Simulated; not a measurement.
`C[O][Mg][Cl]` + `[F][In]([F])[Cl]` → `[Cl][Mg][Cl]` + `C[O][In]([F])[F]`  (redistribution)

Program: an electronic-structure code. Geometries: PBE0-D4/def2-TZVP. ΔE: electronic, gas phase. CBS: MP2 limit from def2 TZ/QZ plus the TZ coupled-cluster correction, frozen cores. DFT in def2-TZVPP. Elements past krypton have def2 core potentials. For In, Mg outer-core shells are correlated without core-valence functions, which leaves a few kJ/mol of doubt a bond. One conformer a species, not always the lowest.

`C[O][Mg][Cl]`:

```xyz
7

C    -1.111    0.340    0.397
O     0.138   -0.040   -0.046
Mg    1.719   -0.525   -0.613
Cl    3.687   -1.129   -1.319
H    -1.263    0.076    1.453
H    -1.260    1.425    0.308
H    -1.910   -0.147   -0.179
```

`[F][In]([F])[Cl]`:

Cartesian coordinates in Å:
```
F -1.913 0.381 0.046
In -0.036 -0.036 -0.004
F 0.369 -1.901 -0.231
Cl 1.580 1.556 0.190
```

`[Cl][Mg][Cl]`:

Z-matrix (Å, degrees):
```
Mg
Cl 1 2.169
Cl 1 2.169 2 179.9
```

`C[O][In]([F])[F]`:

Cartesian coordinates in Å:
```
C 0.025 -0.396 1.305
O 0.753 -0.490 0.097
In 0.130 0.370 -1.543
F -1.515 1.391 -1.591
F 1.080 0.275 -3.213
H 0.582 -0.956 2.061
H -0.977 -0.832 1.229
H -0.078 0.637 1.656
```

```tsv
level	ΔE (kJ/mol)	difference from CCSD(T)/CBS
r2SCANh-D4	10.7	0.7
B2PLYP	10.8	0.8
PBE-QIDH	12.5	2.5
PBE0	11.8	1.8
r2SCAN0	13.7	3.7
CAM-B3LYP	14.3	4.3
HF/def2-SVP	28.7	18.7
HF/def2-TZVPP	18.0	8.0
MP2/def2-QZVPP	11.3	1.3
HF/CBS(def2)	19.1	9.1
CCSD(T)/CBS	10.0	0
```

Problem. What do rigid-rotor, harmonic-oscillator terms from PBE0-D4/def2-TZVP frequencies (298.15 K, 1 bar) make of the CCSD(T)/CBS value? (Best estimate.)

Solution. Computed: ΔZPE = +0.6 kJ/mol, ΔH = +11.1 kJ/mol, ΔS = 2 J/(mol·K), ΔG = +10.5 kJ/mol. Modes under 50 cm⁻¹ make the entropy rough.

Largest T1 diagnostic among the species: 0.017.

In def2-TZVPP, CCSD(T) changes the Hartree–Fock value by −8.8 kJ/mol (the triples alone add −2.7 kJ/mol) and MP2 changes it by −7.5 kJ/mol. From BLYP to BHLYP (50 % exact exchange), in def2-TZVPP and without D4, ΔE moves by +9.3 kJ/mol.

CCSD(T)/CBS has its own doubt, a few kJ/mol and more with outer-core shells, so smaller differences from it don't rank the levels.

Wall-clock times of runs on species here (3 to 8 atoms): PBE0-D4/def2-TZVPP single point (4 runs), 0.8 to 4 s each; CCSD(T)/def2-SVP single point (4 runs), 0.35 to 12 s each; MP2/def2-QZVPP single point (3 runs), 4.8 to 24 s each; PBE0-D4/def2-TZVP relaxation (4 runs), 5.5 s to 1.8 min each; CCSD(T)/def2-TZVPP single point (4 runs), 2.1 s to 4.8 min each; PBE0-D4/def2-TZVP vibrational analysis (4 runs), 5.5 s to 2.9 min each. They ran on 2 to 4 threads of Intel Xeon 6975P-C (where recorded). Some hosts were shared with other jobs. The program was a development build.
